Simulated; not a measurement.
Reactions of Cl$_{2}$FH$_{3}$OSi$_{2}$, SMILES `O[SiH2][Si](F)(Cl)Cl`.

Computed with an electronic-structure code on PBE0-D4/def2-TZVP structures; ΔE is electronic, products minus reactants. CCSD(T)/CBS is the MP2 limit (def2-TZVPP, def2-QZVPP) plus CCSD(T) − MP2 in def2-TZVPP, frozen cores. This one scheme is used for every species. For Ge outer-core shells are correlated without core-valence functions, which leaves a few kJ/mol of doubt a bond. Scalar relativity is left out up to krypton. Each species was taken in one conformer, which may not be the lowest.

**Question.** Order these by ΔE at CCSD(T)/CBS, lowest first. (An estimate is asked.)
A. `O[SiH2][Si](F)(Cl)Cl` + `O[SiH2]S` → `O[SiH2]S[Si](F)(Cl)Cl` + `O[SiH3]`
B. `O[SiH2][Si](F)(Cl)Cl` + `CC(=O)O` → `CC(=O)O[Si](F)(Cl)Cl` + `O[SiH3]`
C. `O[SiH2][Si](F)(Cl)Cl` + `NCF` → `NC(F)[SiH2]O` + `F[SiH](Cl)Cl`
D. `O[SiH2][Si](F)(Cl)Cl` + `NC=O` → `O=CN[SiH2]O` + `F[SiH](Cl)Cl`
E. `O[SiH2][Si](F)(Cl)Cl` + `[OH][GeH2][OH]` → `O[SiH2][O][GeH2][OH]` + `F[SiH](Cl)Cl`
F. `O[SiH2][Si](F)(Cl)Cl` + `COC` → `COC[SiH2]O` + `F[SiH](Cl)Cl`

**Answer.** E (-34.1 kcal/mol), B (-23.2 kcal/mol), D (-21.3 kcal/mol), A (-18.2 kcal/mol), F (+1.0 kcal/mol), C (+3.1 kcal/mol).

Largest T1 diagnostic: 0.016, for `NC=O`.

Wall-clock times of runs on species here: PBE0-D4/def2-TZVP vibrational analysis (11 runs), 7 s to 3.4 min each. They ran on 2 to 4 threads of various AMD EPYC and Arm Neoverse processors (where recorded), plus one NVIDIA H100 GPU for one of the runs. Some shared hosts and GPUs; development build.
